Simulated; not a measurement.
Problem. The table gives one normalised radial function P(r) = r R(r) of Db2+ in [Rn] 5f14 6d2 7s1 (r in bohr). Calculated with a radial shooting solver on a logarithmic mesh with Libxc functionals: scalar-relativistic Kohn-Sham, LDA (Slater exchange, Perdew-Wang correlation), spin-unpolarised, spherical densities, finite nucleus; Fermi nuclear charge, rms radius 5.96 fm (estimated from 0.836 A^(1/3) + 0.57 fm).

r              P
0.001219   0.1223
0.001939   0.1480
0.003083   0.1656
0.004943   0.1587
0.007861   0.1037
0.0125    -0.0179
0.02004   -0.1792
0.03188   -0.2327
0.0507     0.0019
0.08129    0.3281
0.1293     0.0200
0.2056    -0.4581
0.3296     0.3346
0.5243     0.3925
0.8338    -0.9643
1.337     -0.9025
2.126     -0.2067
3.381     -0.0110
5.421     -0.0001
8.621     0.0000

Which n and l does it have? It may be an empty orbital.

Solution. n = 6, l = 0: the number of nodes gives n - l - 1 = 5, the rise at small r (about r^(l+1), flatter next to the nucleus through relativity) gives l, and the extent must fit the shell. The curve is that of 6s. 6s: eigenvalue -101.77 eV, 5 radial nodes at r = 0.0118, 0.0506, 0.131, 0.285, 0.601 bohr, <r> = 1.11 bohr, 90 % of the charge inside 1.57 bohr.

The run behind this took 0.25 s of wall time on one thread (processor not recorded).
